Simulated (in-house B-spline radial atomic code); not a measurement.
# Removing one electron from Md⁸⁹⁺

Closed shell [Ne] 3s2. Computed with an all-electron radial atomic-structure program (B-spline basis): Koopmans values of Dirac-Hartree-Fock plus a diagonal self-energy, in second order or with its direct term screened (direct RPA, with the hole-particle interaction, or full time-dependent Hartree-Fock), linearised in energy; no-pair Dirac-Coulomb Hamiltonian, finite nucleus. Shifts add to the Koopmans value (the ΔSCF shift is orbital relaxation alone); the final value takes TDHF screening with Breit and QED.

Command:
```bash
python run_mb.py task.json out
```
Settings (nuclear radius in fm, box in bohr, cutoff in hartree):
```
basis_form          2
Z                   101
core_configuration  [Ne] 3s2
rms_radius          5.89206
mass_number         258
speed_of_light      137.036
box_radius          1.708
lmax                7
intervals           54
virtual_cutoff      40804.0
```

Cost of the run: 2.4 s on 1 thread of Arm Neoverse V2, on a shared host.

Energies in eV:

| subshell | Koopmans | ΔSCF shift | second order | direct RPA | hole-particle | TDHF | Breit + QED | final |
| --- | --- | --- | --- | --- | --- | --- | --- | --- |
| 3s1/2 | 15269.21 | -0.331 | ? | ? | ? | ? | ? | ? |

Problem. What does the self-energy do to 3s1/2?

Solution. It shifts the removal energy by 3.955 eV in second order, 3.411 with direct RPA, 3.822 with the hole-particle term and 3.872 with TDHF screening (quasi-particle weight 0.997); Breit and QED add -38.841 eV. The final value is 15234.24 eV, against 15200 ± 300 eV (NIST, tabulated theory).
